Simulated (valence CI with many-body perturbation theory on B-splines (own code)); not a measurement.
**Hyperfine factors and g values of Rf LXXXIV**

Computed by valence CI with perturbative core correlation (CI+MBPT): three valence electrons over a frozen Dirac-Fock core [Ar], radial functions for each j: 7 s, 7 p, 8 d, 6 f, 4 g, 1 h, with the one-electron correlation potential Σ1 (screened to all orders), the two-electron term Σ2, the three-electron term Σ3, Breit, model QED; selected single and double excitations, second order for the rest, scaled by the run's own slope (own B-spline code, finite nucleus).

No measured spectrum was set against this ion. As an estimate, large intervals hold to a few tenths of a per cent, small ones and those within an open d or f shell to about a per cent. Excitations out of the core, of the other parity, are not computed and may begin above about 369 eV (a cautious bound); beyond it only levels of the ground parity were kept, without lifetimes. Only levels of the ground parity were solved; by the run's estimate the other parity begins above the list, which can be wrong where configurations are misplaced.

A/g_I is the dipole constant over the nuclear g factor μ/I (μ in nuclear magnetons, uniformly magnetised nucleus), B/Q the quadrupole constant per barn. Both hold the static response of the core; the bare values leave it out. Large factors of s and p1/2 electrons are usually good to 5 to 10 %; those of open d and f shells near neutrality can be off by tens of per cent, and small factors of p3/2, d and f electrons come from cancelling terms and can be off by a factor of two or in sign, in half-filled shells by more. B is blank for J = 1/2, where it vanishes, and for nearly pure S terms. Energies count from the lowest level.

Levels are named by their leading jj configuration (3d3/2^4 stands for four electrons in 3d with j = 3/2), which in mixed levels can hold well under half, so a name can repeat and another be missing. Letters in brackets count levels of one name in rising energy.

```
                    Level  E (eV)      g  A/g_I (MHz)  A/g_I bare  B/Q (MHz/b)  B/Q bare
          (3d3/2^3) J=3/2    0.00  0.752       376000      375000      -278000   -279000
(3d3/2^2 3d5/2) J=5/2 [a]  349.70  1.047       207000      209000      -155000   -156000
    (3d3/2^2 3d5/2) J=3/2  358.85  1.128       165000      167000       -29200    -29100
    (3d3/2^2 3d5/2) J=9/2  361.49  1.002       239000      241000       283000    282000
    (3d3/2^2 3d5/2) J=7/2  364.25  1.010       232000      234000       124000    124000
    (3d3/2^2 3d5/2) J=1/2  367.01  1.737      -191000     -183000                       
(3d3/2^2 3d5/2) J=5/2 [b]  406.58  1.172       141000      144000       463000    463000
    (3d3/2 3d5/2^2) J=7/2  711.49  1.126       159000      161000       -64200    -64600
    (3d3/2 3d5/2^2) J=9/2  718.10  1.109       174000      177000        54800     53700
    (3d3/2 3d5/2^2) J=3/2  728.52  1.065       204000      206000      -243000   -242000
   (3d3/2 3d5/2^2) J=11/2  730.56  1.065       199000      201000       518000    518000
    (3d3/2 3d5/2^2) J=1/2  732.84  1.552      -105000      -99000                       
    (3d3/2 3d5/2^2) J=5/2  733.19  1.320        40000       44200       237000    237000
```

Time and hardware: the calculation behind this took 12 s (wall time) on one thread of Intel Xeon at 2.3 GHz. The host was shared with other jobs.
